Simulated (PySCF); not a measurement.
# Ionisation energy of Pu(68+) by level of theory

Pu(68+) [Ar] 3d8 (3F) → Pu(69+) [Ar] 3d7 (4F), as a difference of total energies. Calculation: PySCF 2.14, in an even-tempered Gaussian basis (17 s from 21 bohr⁻², ratio 2.5; 13 p from 28 bohr⁻², ratio 2.5; 7 d from 28 bohr⁻², ratio 2.5; 4 f from 110 bohr⁻², ratio 2.7; 3 g from 160 bohr⁻², ratio 2.7); scalar relativity by spin-free X2C-1e. Correlated levels: outer shells: [Ne] frozen; virtual orbitals above 40 to 60 times the deepest correlated orbital energy dropped. The calculations carry no spin-orbit coupling.

```tsv
method	ionisation energy (eV)
UHF	8258.7
LDA	8257.1
PBE	8257.6
PBE0	8258.4
r2SCAN	8260.6
M06-2X	8261.7
PBEsol	8256.9
MP2 (outer shells)	8260.2
SCS-MP2 (outer shells)	8260.1
```

Spin-orbit coupling is strong in these open shells (close to jj coupling). The scalar numbers leave it out and a first-order estimate fails, so it can dominate the gap to the real levels.

Breit and QED terms and the two-electron picture change are absent.

For comparison: 8170 ± 50 eV (theoretical estimate listed by NIST; NIST Atomic Spectra Database, ionization energies).
